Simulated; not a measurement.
`C[O][Ti]12345678([F])([C@@H]9[C@H]1[C@H]2[C@@]3(C)[C@@H]94)[C@@H]1[C@H]5[C@H]6[C@@]7(C)[C@@H]18` + CH₄ → `C[C@@]12[C@H]3[C@H]4[C@H]5[C@@H]1[Ti]45321678([CH3])([F])[C@@H]2[C@H]1[C@H]6[C@@]7(C)[C@@H]28` + CH₃OH  (formal exchange of groups at a Ti–O bond)

Isolated molecules relaxed with PBE0-D4/def2-TZVP; ΔE leaves out vibrations. CCSD(T)/CBS is the MP2 limit (def2-TZVPP, def2-QZVPP) plus CCSD(T) − MP2 in def2-TZVPP, frozen cores. This one scheme is used for every species. DFT in def2-TZVPP. HSE06 is defined as in plane-wave codes. For Ti outer-core shells are correlated without core-valence functions, which leaves a few kJ/mol of doubt a bond. Scalar relativity is left out up to krypton. Each species was taken in one conformer, which may not be the lowest.

```
        level  ΔE (kcal/mol)
    revPBE-D4           32.4
     HSE06-D4           29.9
          PBE           31.6
MP2/CBS(def2)           26.9
```

Question: What does CCSD(T)/CBS give? (Best estimate.)

Answer: The calculation gave: +28.9 kcal/mol. The listed levels differ from it by 3.5, 1.0, 2.7, -2.0 kcal/mol.

Largest T1 diagnostic among the species: 0.018.

Leaving LDA and LC-ωPBE aside and taking each functional with its dispersion term where it has one, the values, not all of them listed here, spread over 6.3 kcal/mol, from PBE-QIDH to BLYP-D4. LDA lies +1.5 kcal/mol from PBE without D4. From BLYP to BHLYP (50 % exact exchange), in def2-TZVPP and without D4, ΔE moves by −3.1 kcal/mol.

CCSD(T)/CBS has its own doubt, a few kJ/mol and more with outer-core shells, so smaller differences from it don't rank the levels.

Wall-clock times of runs on species here (5 to 33 atoms): PBE0-D4/def2-TZVPP single point (4 runs), 0.25 to 4.6 s each on 2 to 11 threads, plus one NVIDIA H100 GPU for 2 of the runs; CCSD(T)/def2-TZVPP single point (4 runs), 0.55 s to 21 min each on 2 to 11 threads, plus one NVIDIA H100 GPU for 2 of the runs. The processor was AMD EPYC 7R13 (where recorded). Some hosts were shared with other jobs. The program was a development build.
